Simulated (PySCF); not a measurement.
C4H4F2O2. Atoms are numbered in the order given.

```xyz
12

O     -2.3900    -0.9294     0.6098
C     -1.3579    -0.4749     0.1950
C     -1.1796     0.8951    -0.4605
O      0.1906     0.9730    -0.8286
C      0.9188     0.0789    -0.0764
F      1.3030     0.6666     1.0963
F      2.0400    -0.2116    -0.7501
C      0.0239    -1.1115     0.2098
H     -1.8090     0.9982    -1.3586
H     -1.4576     1.6909     0.2558
H      0.2465    -1.6270     1.1530
H      0.0974    -1.8315    -0.6226
```

Coordinates come from a r2SCAN-D4/def2-SVP optimisation. One conformer was computed; it need not be the lowest.

Calculation: PBE/def2-TZVP (PySCF).

ESP charges are fitted to the potential on shells at 1.4 to 2.0 van der Waals radii. Atomic charges (e):

```json
[
 {"atom": "O1", "meta-Löwdin": "-0.36", "Mulliken": "-0.21", "ESP fit": "-0.46", "IAO": "-0.36", "Löwdin": "0.18"},
 {"atom": "C2", "meta-Löwdin": "0.36", "Mulliken": "0.05", "ESP fit": "0.59", "IAO": "0.37", "Löwdin": "-0.34"},
 {"atom": "C3", "meta-Löwdin": "-0.08", "Mulliken": "-0.03", "ESP fit": "-0.24", "IAO": "-0.14", "Löwdin": "-0.26"},
 {"atom": "O4", "meta-Löwdin": "-0.35", "Mulliken": "-0.20", "ESP fit": "-0.26", "IAO": "-0.36", "Löwdin": "0.26"},
 {"atom": "C5", "meta-Löwdin": "0.67", "Mulliken": "0.31", "ESP fit": "0.52", "IAO": "0.70", "Löwdin": "-0.68"},
 {"atom": "F6", "meta-Löwdin": "-0.29", "Mulliken": "-0.16", "ESP fit": "-0.19", "IAO": "-0.30", "Löwdin": "0.18"},
 {"atom": "F7", "meta-Löwdin": "-0.25", "Mulliken": "-0.13", "ESP fit": "-0.19", "IAO": "-0.27", "Löwdin": "0.22"},
 {"atom": "C8", "meta-Löwdin": "-0.32", "Mulliken": "-0.16", "ESP fit": "-0.42", "IAO": "-0.39", "Löwdin": "-0.18"},
 {"atom": "H9", "meta-Löwdin": "0.15", "Mulliken": "0.14", "ESP fit": "0.16", "IAO": "0.18", "Löwdin": "0.15"},
 {"atom": "H10", "meta-Löwdin": "0.14", "Mulliken": "0.12", "ESP fit": "0.15", "IAO": "0.17", "Löwdin": "0.15"},
 {"atom": "H11", "meta-Löwdin": "0.16", "Mulliken": "0.14", "ESP fit": "0.17", "IAO": "0.19", "Löwdin": "0.16"},
 {"atom": "H12", "meta-Löwdin": "0.16", "Mulliken": "0.13", "ESP fit": "0.18", "IAO": "0.20", "Löwdin": "0.17"}
]
```

Problem. Give the Mayer and Wiberg (Löwdin basis) orders of the bonds. (The exact figures need the calculation; the answer reports its results.)

Solution. 
```tsv
bond	Mayer	Wiberg
O1–C2	2.18	2.73
C2–C3	0.98	1.15
C3–O4	1.00	1.41
O4–C5	1.15	1.55
C5–F6	1.14	1.69
C5–F7	1.19	1.77
C2–C8	0.96	1.15
C5–C8	1.03	1.14
C3–H9	0.93	0.86
C3–H10	0.92	0.86
C8–H11	0.91	0.83
C8–H12	0.90	0.80
```
